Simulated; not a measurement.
Molecular dynamics of CH₇BFNOSi

input.yaml

```yaml
crystal:
  periodic: [false, false, false]
  atoms:
    - { symbol: C, position_ang: [-0.637142, -2.48954, -0.167979] }
    - { symbol: B, position_ang: [-0.29093, -1.063037, 0.439553] }
    - { symbol: O, position_ang: [-0.413912, 0.030188, -0.348605] }
    - { symbol: Si, position_ang: [-0.027832, 1.616312, 0.257252] }
    - { symbol: "N", position_ang: [1.441694, 2.077432, -0.589343] }
    - { symbol: F, position_ang: [-1.369681, 2.478164, -0.144085] }
    - { symbol: H, position_ang: [-1.43049, -2.985577, 0.425015] }
    - { symbol: H, position_ang: [-0.971165, -2.451995, -1.220295] }
    - { symbol: H, position_ang: [0.245579, -3.156891, -0.115061] }
    - { symbol: H, position_ang: [0.061753, -0.9813, 1.573262] }
    - { symbol: H, position_ang: [0.239409, 1.654214, 1.696984] }
    - { symbol: H, position_ang: [1.885748, 2.942306, -0.182883] }
    - { symbol: H, position_ang: [1.287369, 2.295023, -1.609015] }
basis:
  gaussian: { orbitals: STO-3G }
hamiltonian:
  xc: pbe
  dispersion: d4
md:
  timestep: 0.5
  n_steps: 194
  ensemble: nve
  temperature: 200.0
  initial_velocities: maxwell_boltzmann
  seed: 407154
  masses: [{ species: H, mass: 2.014 }]
scf:
  lower_state_search: "off"
```

Command:

```bash
$ dft run input.yaml --threads 1 --pin off --max-ram 2048MiB --backend cpu --events-out ev --progress --plain --runs-dir out
```

It starts from a relaxed structure.

Output, in part (one step line in 7, the closing report, with atoms numbered from 0):

```
md step     0: t =     0.00 fs  T =   200.0 K  F+E_penalty+E_count = -15748.30039924 eV  E_kin = 0.284372 eV  conserved = -15748.01602724 eV  (14 SCF iters)
md step     7: t =     3.50 fs  T =   123.0 K  F+E_penalty+E_count = -15748.18999872 eV  E_kin = 0.174948 eV  conserved = -15748.01505067 eV  (14 SCF iters)
md step    14: t =     7.00 fs  T =   120.7 K  F+E_penalty+E_count = -15748.18744001 eV  E_kin = 0.171595 eV  conserved = -15748.01584548 eV  (20 SCF iters)
md step    21: t =    10.50 fs  T =    44.4 K  F+E_penalty+E_count = -15748.07809795 eV  E_kin = 0.063104 eV  conserved = -15748.01499404 eV  (13 SCF iters)
md step    28: t =    14.00 fs  T =    92.1 K  F+E_penalty+E_count = -15748.14670798 eV  E_kin = 0.130933 eV  conserved = -15748.01577533 eV  (14 SCF iters)
md step    35: t =    17.50 fs  T =    78.8 K  F+E_penalty+E_count = -15748.12713977 eV  E_kin = 0.112019 eV  conserved = -15748.01512063 eV  (13 SCF iters)
md step    42: t =    21.00 fs  T =   135.5 K  F+E_penalty+E_count = -15748.20839840 eV  E_kin = 0.192603 eV  conserved = -15748.01579566 eV  (20 SCF iters)
md step    49: t =    24.50 fs  T =   116.4 K  F+E_penalty+E_count = -15748.18076576 eV  E_kin = 0.165445 eV  conserved = -15748.01532109 eV  (14 SCF iters)
md step    56: t =    28.00 fs  T =   126.6 K  F+E_penalty+E_count = -15748.19563621 eV  E_kin = 0.180053 eV  conserved = -15748.01558308 eV  (14 SCF iters)
md step    63: t =    31.50 fs  T =   100.3 K  F+E_penalty+E_count = -15748.15790960 eV  E_kin = 0.142582 eV  conserved = -15748.01532798 eV  (13 SCF iters)
md step    70: t =    35.00 fs  T =   103.9 K  F+E_penalty+E_count = -15748.16326662 eV  E_kin = 0.147718 eV  conserved = -15748.01554841 eV  (13 SCF iters)
md step    77: t =    38.50 fs  T =    90.7 K  F+E_penalty+E_count = -15748.14441360 eV  E_kin = 0.128949 eV  conserved = -15748.01546425 eV  (14 SCF iters)
md step    84: t =    42.00 fs  T =    82.0 K  F+E_penalty+E_count = -15748.13203406 eV  E_kin = 0.116610 eV  conserved = -15748.01542405 eV  (14 SCF iters)
md step    91: t =    45.50 fs  T =    78.7 K  F+E_penalty+E_count = -15748.12738227 eV  E_kin = 0.111939 eV  conserved = -15748.01544350 eV  (14 SCF iters)
md step    98: t =    49.00 fs  T =    94.1 K  F+E_penalty+E_count = -15748.14919436 eV  E_kin = 0.133749 eV  conserved = -15748.01544585 eV  (14 SCF iters)
md step   105: t =    52.50 fs  T =   114.1 K  F+E_penalty+E_count = -15748.17778610 eV  E_kin = 0.162293 eV  conserved = -15748.01549285 eV  (14 SCF iters)
md step   112: t =    56.00 fs  T =   125.6 K  F+E_penalty+E_count = -15748.19402770 eV  E_kin = 0.178596 eV  conserved = -15748.01543173 eV  (13 SCF iters)
md step   119: t =    59.50 fs  T =   127.3 K  F+E_penalty+E_count = -15748.19660571 eV  E_kin = 0.181047 eV  conserved = -15748.01555869 eV  (14 SCF iters)
md step   126: t =    63.00 fs  T =   103.7 K  F+E_penalty+E_count = -15748.16282660 eV  E_kin = 0.147412 eV  conserved = -15748.01541506 eV  (13 SCF iters)
md step   133: t =    66.50 fs  T =    84.4 K  F+E_penalty+E_count = -15748.13546710 eV  E_kin = 0.119989 eV  conserved = -15748.01547804 eV  (14 SCF iters)
md step   140: t =    70.00 fs  T =    69.0 K  F+E_penalty+E_count = -15748.11340088 eV  E_kin = 0.098083 eV  conserved = -15748.01531740 eV  (14 SCF iters)
md step   147: t =    73.50 fs  T =    87.4 K  F+E_penalty+E_count = -15748.13982764 eV  E_kin = 0.124231 eV  conserved = -15748.01559668 eV  (14 SCF iters)
md step   154: t =    77.00 fs  T =    90.2 K  F+E_penalty+E_count = -15748.14364925 eV  E_kin = 0.128274 eV  conserved = -15748.01537519 eV  (13 SCF iters)
md step   161: t =    80.50 fs  T =   113.7 K  F+E_penalty+E_count = -15748.17718064 eV  E_kin = 0.161652 eV  conserved = -15748.01552820 eV  (14 SCF iters)
md step   168: t =    84.00 fs  T =   117.8 K  F+E_penalty+E_count = -15748.18275910 eV  E_kin = 0.167438 eV  conserved = -15748.01532137 eV  (14 SCF iters)
md step   175: t =    87.50 fs  T =   143.8 K  F+E_penalty+E_count = -15748.22019080 eV  E_kin = 0.204492 eV  conserved = -15748.01569910 eV  (20 SCF iters)
md step   182: t =    91.00 fs  T =   110.5 K  F+E_penalty+E_count = -15748.17248104 eV  E_kin = 0.157106 eV  conserved = -15748.01537495 eV  (14 SCF iters)
md step   189: t =    94.50 fs  T =    93.9 K  F+E_penalty+E_count = -15748.14906705 eV  E_kin = 0.133564 eV  conserved = -15748.01550272 eV  (13 SCF iters)
md step   194: t =    97.00 fs  T =    54.9 K  F+E_penalty+E_count = -15748.09311090 eV  E_kin = 0.078021 eV  conserved = -15748.01508982 eV  (13 SCF iters)
Total energy: -15748.09313746 eV, -578.7317483607 hartree
Atom 0 at    -0.527685    -2.485802    -0.178778 Å, force     0.162580    -0.471579    -0.820615 eV/Å
Atom 1 at    -0.252176    -1.025159     0.418586 Å, force     0.575437    -0.222698     0.829180 eV/Å
Atom 2 at    -0.583989     0.069087    -0.312144 Å, force    -0.088291    -0.340531     0.122264 eV/Å
Atom 3 at    -0.064989     1.624146     0.277209 Å, force    -0.864017     0.257558    -0.238907 eV/Å
Atom 4 at     1.421721     1.896258    -0.564993 Å, force     1.144491     0.991232    -0.480045 eV/Å
Atom 5 at    -1.332933     2.571632    -0.159350 Å, force    -0.056514     0.071577    -0.171766 eV/Å
Atom 6 at    -1.247644    -3.190264     0.351648 Å, force     0.765309     0.953682    -0.258126 eV/Å
Atom 7 at    -0.900545    -2.352080    -1.231337 Å, force     0.077511    -0.363850     0.557135 eV/Å
Atom 8 at     0.469312    -3.030379    -0.267406 Å, force    -0.969870     0.415638     0.209954 eV/Å
Atom 9 at     0.363382    -0.883650     1.458184 Å, force    -0.478109    -0.243763    -0.469682 eV/Å
Atom 10 at     0.083570     1.783216     1.717473 Å, force     0.356860    -0.190328     0.169541 eV/Å
Atom 11 at     1.966150     2.762428    -0.247566 Å, force    -0.435011    -0.726211    -0.190958 eV/Å
Atom 12 at     1.384677     1.960986    -1.629334 Å, force    -0.190377    -0.130726     0.742024 eV/Å
Dipole moment:     0.129232     0.595041    -0.076987 e Å
```

The run went to its last step. The conserved energy stayed within 0.08 meV per atom of its start (net change 0.072 meV per atom), so the integration is sound. Over the second half the temperature averaged 0.52 of the 200 K drawn at the start: a run that starts near a minimum puts about half its kinetic energy into the potential. A run of 0.097 ps of so small a system gives no equilibrium averages. Limits of this set-up: minimal basis.

The same pairs are bonded in the first frame and the last. Pairs count as bonded within 1.25 times the sum of covalent radii (0.12 Å more for H–H).

Last frame:

```xyz
13
Properties=species:S:1:pos:R:3
C -0.528 -2.486 -0.179
B -0.252 -1.025 0.419
O -0.584 0.069 -0.312
Si -0.065 1.624 0.277
N 1.422 1.896 -0.565
F -1.333 2.572 -0.159
H -1.248 -3.190 0.352
H -0.900 -2.352 -1.231
H 0.469 -3.030 -0.267
H 0.363 -0.884 1.458
H 0.084 1.783 1.718
H 1.966 2.762 -0.248
H 1.385 1.961 -1.629
```

Time of the run: 4.3 min on 1 thread of Intel(R) Xeon(R) 6975P-C (Granite Rapids), on a shared host, peak memory 0.11 GiB.
